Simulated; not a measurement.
Program: an electronic-structure code.

input.yaml

```yaml
crystal:
  periodic: [false, false, false]
  atoms:
    - { symbol: Ge, position_ang: [-0.731225, -0.427466, 0.317851] }
    - { symbol: Se, position_ang: [0.637799, 1.483563, -0.263646] }
    - { symbol: H, position_ang: [0.158829, -1.718557, 0.166129] }
    - { symbol: H, position_ang: [-1.80919, -0.437831, -0.82612] }
    - { symbol: H, position_ang: [1.793887, 1.026591, 0.564386] }
magnetization:
  spin_polarized: true
  initial_magnetization: 1
basis:
  gaussian: { orbitals: def2-mTZVP }
hamiltonian:
  xc: blyp
neb:
  order_check: false
  images: 9
  f_tol: 0.05
  max_iterations: 8
  initial_path: linear
  final_atoms:
    - { symbol: Ge, position_ang: [-0.06355489, -0.1411514, 0.08647242] }
    - { symbol: Se, position_ang: [0.80460919, 1.44571948, -1.47670436] }
    - { symbol: H, position_ang: [0.46208736, -1.56933876, -0.21287636] }
    - { symbol: H, position_ang: [-1.61448922, -0.13558669, 0.08992769] }
    - { symbol: H, position_ang: [6.46144756, 6.32665737, 7.47178061] }
```

Command:

```bash
$ dft run input.yaml --threads 2 --pin off --max-ram 3072MiB --backend cpu --events-out ev --progress --plain --runs-dir out
```

Task: What happens when this is run, and what is wrong with the input?

Result: One atom of the last end point was typed 6 Å (or 6 cell lengths) along each axis away from where it belongs. The program accepted the input, but its numbers aren't properties of this system. The run was cut off at its time limit.

```
NEB end point (image 0): max|allowed force component| = 7.248e-3 eV/Å (the criterion of neb.relax_end_points is 1.000e-2)
WARN: NEB end point (image 10): max|allowed force component| = 1.642e0 eV/Å (the criterion of neb.relax_end_points is 1.000e-2). That is over neb.f_tol: it is no minimum, so the barrier can be far off. Relax it first
NEB iter   1: max|band force component| = 5.658e0 eV/Å  barrier→ = 3.2561 eV  barrier← = 0.5579 eV  Δτ_max = 0.2000 Å  (1601 SCF iters)
NEB iter   2: max|band force component| = 2.513e0 eV/Å  barrier→ = 2.6983 eV  barrier← = 0.0000 eV  Δτ_max = 0.2000 Å  (343 SCF iters)
NEB iter   3: max|band force component| = 7.905e-1 eV/Å  barrier→ = 2.6983 eV  barrier← = 0.0000 eV  Δτ_max = 0.1094 Å  (314 SCF iters)
Error: SIGTERM received: run cancelled behind 870 evaluations of the mean field
```

Cost: the BLYP/def2-mTZVP path search behind this (5 atoms in its input) was stopped at its time limit after 90 s of wall time on 2 threads of Arm Neoverse V1, with a peak memory of 0.17 GiB. The host was shared, and the program was a development build.
